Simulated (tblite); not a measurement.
C₇H₁₁O (doublet state).
SMILES with atom numbers: `[CH3:1][C:2]1=[CH:3][C@:4]([CH3:5])([CH2:6][O:7])[CH2:8]1` (hydrogens: H9, H10, H11 on C1; H12 on C3; H13, H14, H15 on C5; H16, H17 on C6; H18, H19 on C8)
Bond orders are those of one Lewis drawing.

Computed with GFN2-xTB (tblite), gas phase: L-BFGS steps from a force-field or distance-geometry start until the largest atomic force falls under 0.01 eV/Å.

Step 32: E = -667.5002 eV
```
atom  x, y, z in Å  |  force x, y, z in eV/Å
C1      2.7271    0.5870   -0.0339    0.028   0.004  -0.009
C2      1.2974    0.2111    0.0423   -0.005  -0.027  -0.006
C3      0.4712   -0.2695    0.9849   -0.017   0.020   0.013
C4     -0.7404   -0.1509    0.1201   -0.014   0.062   0.043
C5     -1.8250    0.8160    0.5405   -0.012   0.011   0.011
C6     -1.4084   -1.5753   -0.2414    0.017   0.004   0.004
O7     -2.2311   -1.4260   -1.2362    0.030  -0.014  -0.003
C8      0.2176    0.3355   -1.0009   -0.018   0.008  -0.003
H9      2.9175    1.1641   -0.9344   -0.003   0.018  -0.036
H10     3.3490   -0.3080   -0.0632   -0.004  -0.019   0.016
H11     3.0290    1.1740    0.8315   -0.015  -0.032   0.046
H12     0.5932   -0.6008    2.0001   -0.004   0.003  -0.024
H13    -1.3933    1.8017    0.7131   -0.016  -0.025  -0.015
H14    -2.5722    0.8816   -0.2475    0.001   0.007   0.024
H15    -2.3100    0.4847    1.4572    0.027   0.000  -0.017
H16    -0.5548   -2.2570   -0.4397   -0.020  -0.026   0.008
H17    -1.9052   -1.8534    0.7131    0.033  -0.004  -0.009
H18     0.0306    1.3414   -1.3707   -0.010   0.030  -0.013
H19     0.2980   -0.3471   -1.8424    0.003  -0.019  -0.029
```

Step 33: E = -667.5007 eV
```
atom  x, y, z in Å  |  force x, y, z in eV/Å
C1      2.7280    0.5853   -0.0346    0.022  -0.006  -0.006
C2      1.2978    0.2120    0.0440   -0.015   0.001  -0.005
C3      0.4704   -0.2653    0.9873   -0.008  -0.006   0.001
C4     -0.7400   -0.1499    0.1209   -0.021   0.072   0.038
C5     -1.8265    0.8146    0.5402   -0.027   0.025   0.014
C6     -1.4059   -1.5742   -0.2421    0.014  -0.008   0.002
O7     -2.2270   -1.4263   -1.2387    0.025  -0.009   0.002
C8      0.2182    0.3375   -0.9996   -0.018   0.009  -0.004
H9      2.9158    1.1636   -0.9357    0.007   0.005  -0.014
H10     3.3440   -0.3138   -0.0665    0.009  -0.004   0.004
H11     3.0355    1.1686    0.8318   -0.024  -0.034   0.031
H12     0.5918   -0.5984    2.0019   -0.003   0.008  -0.018
H13    -1.4002    1.8033    0.7064    0.000  -0.017  -0.012
H14    -2.5768    0.8745   -0.2447   -0.007   0.001   0.008
H15    -2.3077    0.4869    1.4599    0.026  -0.011  -0.008
H16    -0.5532   -2.2568   -0.4392   -0.004  -0.027   0.010
H17    -1.9036   -1.8526    0.7118    0.025  -0.002  -0.010
H18     0.0294    1.3437   -1.3681    0.000   0.024  -0.009
H19     0.3001   -0.3434   -1.8424   -0.002  -0.022  -0.026
```

Step 34: E = -667.5011 eV
```
atom  x, y, z in Å  |  force x, y, z in eV/Å
C1      2.7290    0.5838   -0.0354    0.005  -0.014  -0.002
C2      1.2980    0.2126    0.0454   -0.016   0.020  -0.010
C3      0.4697   -0.2621    0.9893    0.002  -0.016  -0.012
C4     -0.7399   -0.1479    0.1223   -0.019   0.050   0.013
C5     -1.8284    0.8139    0.5401   -0.030   0.028   0.010
C6     -1.4036   -1.5733   -0.2428    0.015  -0.011   0.001
O7     -2.2232   -1.4265   -1.2407    0.019  -0.004   0.005
C8      0.2184    0.3393   -0.9985   -0.014   0.010  -0.006
H9      2.9147    1.1631   -0.9370    0.016  -0.008   0.011
H10     3.3405   -0.3186   -0.0692    0.017   0.008  -0.006
H11     3.0403    1.1635    0.8325   -0.029  -0.035   0.013
H12     0.5906   -0.5963    2.0032   -0.001   0.010  -0.008
H13    -1.4058    1.8045    0.7006    0.011   0.002  -0.006
H14    -2.5807    0.8685   -0.2426   -0.017  -0.002  -0.004
H15    -2.3056    0.4885    1.4620    0.017  -0.016   0.008
H16    -0.5520   -2.2570   -0.4386    0.012  -0.024   0.013
H17    -1.9021   -1.8522    0.7104    0.016   0.000  -0.005
H18     0.0287    1.3462   -1.3660    0.007   0.013  -0.006
H19     0.3015   -0.3408   -1.8425   -0.011  -0.012  -0.010
```

Task: Estimate the geometry and energy of step 35. (The exact step hangs on the optimiser's Hessian estimate; all steps are aligned on step 34, rigid shifts and turns removed.)

Result: E = -667.5014 eV, largest force 0.044 eV/Å
```
atom  x, y, z in Å  |  force x, y, z in eV/Å
C1      2.7299    0.5823   -0.0361   -0.012  -0.018   0.002
C2      1.2979    0.2136    0.0464   -0.011   0.025  -0.015
C3      0.4691   -0.2599    0.9906    0.005  -0.012  -0.021
C4     -0.7402   -0.1456    0.1236   -0.011   0.013  -0.014
C5     -1.8305    0.8139    0.5402   -0.022   0.020   0.004
C6     -1.4016   -1.5728   -0.2433    0.016  -0.008   0.000
O7     -2.2198   -1.4268   -1.2422    0.013  -0.001   0.005
C8      0.2182    0.3410   -0.9976   -0.008   0.011  -0.008
H9      2.9141    1.1625   -0.9379    0.021  -0.015   0.028
H10     3.3383   -0.3221   -0.0717    0.020   0.013  -0.012
H11     3.0437    1.1589    0.8332   -0.030  -0.032   0.001
H12     0.5896   -0.5944    2.0043    0.000   0.010   0.000
H13    -1.4101    1.8056    0.6957    0.013   0.020   0.001
H14    -2.5843    0.8634   -0.2410   -0.025  -0.001  -0.009
H15    -2.3036    0.4895    1.4640    0.006  -0.015   0.021
H16    -0.5507   -2.2574   -0.4379    0.023  -0.017   0.015
H17    -1.9007   -1.8519    0.7092    0.009   0.001   0.001
H18     0.0284    1.3484   -1.3644    0.012   0.005  -0.006
H19     0.3025   -0.3389   -1.8426   -0.019   0.001   0.008
```

The energy changes by -0.0003 eV. The first-order estimate −F·Δx gives -0.0004 eV and the mean of the old and new forces, exact on a quadratic surface, -0.0003 eV. The step makes an angle of 75° with the force vector and moves no atom by more than 0.007 Å.

What follows is the cost of the whole relaxation. The run took 0.8 s on an AMD EPYC 7B13 with one thread, shared host.
